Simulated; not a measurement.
Problem. The mean radii <r> (bohr) of the occupied orbitals of an atom or ion are listed with their occupations. Method: Dirac Kohn-Sham, PBE, spin-unpolarised, spherical densities, finite nucleus; Fermi nuclear charge, rms radius of each element as measured or else 0.836 A^(1/3) + 0.57 fm; computed with a radial shooting solver on a logarithmic mesh with Libxc functionals.

orbital  occ.      <r>
1s1/2       2  0.01088
2s1/2       2  0.04470
2p1/2       2  0.03523
2p3/2       4  0.04757
3s1/2       2   0.1176
3p1/2       2   0.1093
3p3/2       4   0.1313
3d3/2       4   0.1122
3d5/2       6   0.1184
4s1/2       2   0.2528
4p1/2       2   0.2488
4p3/2       4   0.2898
4d3/2       4   0.2820
4d5/2       6   0.2933
4f5/2       6   0.2738
4f7/2       8   0.2791
5s1/2       2   0.5067
5p1/2       2   0.5181
5p3/2       4   0.6018
5d3/2       4   0.6470
5d5/2       6   0.6740
6s1/2       2    1.084
6p1/2       2    1.181
6p3/2       4    1.436
5f5/2       6   0.8523
5f7/2       8   0.8762
7s1/2       1    2.684
6d3/2       3    2.007

Name the element and its charge. Open shells, if any, fill j = l - 1/2 first.

Solution. Z = 106, seaborgium, charge +2: Sg2+ in [Rn] 5f14 6d3 7s1. The 1s radius gives Z: for a bare nucleus <r> = (2 gamma + 1)/(2Z) with gamma = sqrt(1 - (Z/c)^2), 0.0107 bohr for Z = 106, and screening makes it slightly larger (0.01088 here). The occupations add up to 104, and the charge is Z minus that.

Run time: the calculation behind this took 0.33 s of wall time on one thread (processor not recorded).
